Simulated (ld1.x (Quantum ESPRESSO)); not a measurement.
**Varying the ultrasoft potential for Po (Z = 84)**

Base potential:

ld1.x (Quantum ESPRESSO) 7.5 input, shortened:

```
&input
   title='Po', zed=84., rel=1, dft='PBE', iswitch=3,
   config='[Xe] 4f14 5d10 6s1 6p5 6d-2'
 /
 &inputp
   pseudotype=3, tm=.true., lloc=-1, rcloc=1.45,
   nlcc=.true.
 /
6
6S  1  0   1.00   0.00  1.25  1.75  0.0
6S  1  0   0.00  -0.15  1.25  1.75  0.0
6P  2  1   5.00   0.00  1.35  1.90  0.0
6P  2  1   0.00   2.05  1.35  1.90  0.0
6D  3  2  -2.00   0.40  1.85  2.00  0.0
6D  3  2  -2.00   2.75  1.85  2.00  0.0
 &test
   configts(1)='6s1 6p5'
 /
```

Cutoffs, loose and tight: the cutoffs (Ry, on a coarse ladder) from which the occupation-weighted sum of valence levels, in a spherical-Bessel basis at the reference potential, stays within 10 and 1 mRy of its value at 400 Ry. They do not see the model core or the augmentation charge, which bear on the density cutoff. Test errors are all-electron minus pseudo excitation energies from the reference, over the configurations 6s2 6p4; 6s2 6p3; 6s2 6p2; 6s2 6p3.5; 6s2 6p1; 6s2 6p4.3; 6s2 6p0. A dash means not determined; rows that change the core or the reference have their own tests. The largest error is taken over the tests solved by every variant that gives reliable tests at all: 6s2 6p0; 6s2 6p1; 6s2 6p2; 6s2 6p3; 6s2 6p3.5; 6s2 6p4; 6s2 6p4.3.

A true bound ghost makes a file unfit for plane-wave use even where its test errors are small: the radial tests pick states by their node count and pass the ghost by.

Cutoffs are not given where the Bessel-basis levels miss the radial ones by over 6 mRy, ghosts where they miss by over 20 mRy; a channel whose overlap is not positive is not tested.

The default core radius of the base comes out at 1.68 bohr.

A file whose overlap is not positive is unfit for use, and its test errors describe a broken file.

| change | outcome | cutoff, loose | cutoff, tight | bound ghosts | largest test error (meV) |
| --- | --- | --- | --- | --- | --- |
| base | generated, overlap not positive | – | – | s, p (d not tested, overlap not positive) | -404 |
| type PAW; local potential all-electron potential smoothed inside 1.35 bohr (lloc = -2); augmentation BG, radius 0.90 bohr | failed: new_paw_hamiltonian: negative rho | – | – | – | – |
| core correction a·sin(br)/r model core inside 1.90 bohr | generated, overlap not positive | – | – | s, p (d not tested, overlap not positive) | -396 |
| waves 6p (bound): rcut 1.35, rcutus 2.24 bohr; 6p channel at 2.05 Ry: rcut 1.35, rcutus 2.24 bohr | generated, overlap not positive | – | – | s, p (d not tested, overlap not positive) | -404 |
| local potential all-electron potential smoothed inside 1.24 bohr (lloc = -1) | generated, overlap not positive | – | – | s, p (d not tested, overlap not positive) | -403 |
| functional LDA (PZ); removed wave 6d channel at 2.75 Ry: rcut 1.85, rcutus 2.00 bohr | generated, overlap not positive | – | – | s, p (d not tested, overlap not positive) | -546 |
| waves 6d channel at 0.4 Ry: rcut 1.38, rcutus 1.46 bohr; 6d channel at 2.75 Ry: rcut 1.38, rcutus 1.46 bohr | generated, overlap not positive | – | – | s, p (d not tested, overlap not positive) | -404 |

What comes out with this change to the base: augmentation PSQ, inside the norm-conserving radii?

outcome: failed: chargeps: negative rho. Cause: the spherical valence density built from the smooth waves and the augmentation charge turned negative at some radius.

What comes out with this change to the base: all radii but the core radius scaled by about 1.15 (s 2.02, p 2.18, d 2.30 bohr, rcut 1.44/1.56/2.12); local potential all-electron potential smoothed inside 1.66 bohr (lloc = -1)?

outcome: generated; cutoff, loose: 8 Ry; cutoff, tight: 21 Ry; bound ghosts: s, d; largest test error (meV): -394.

Cost: 9 timed runs behind this (2 unconverged or failed) lasted 0.16 to 2.1 s of wall time each (median 2 s), on one thread (processor not recorded).
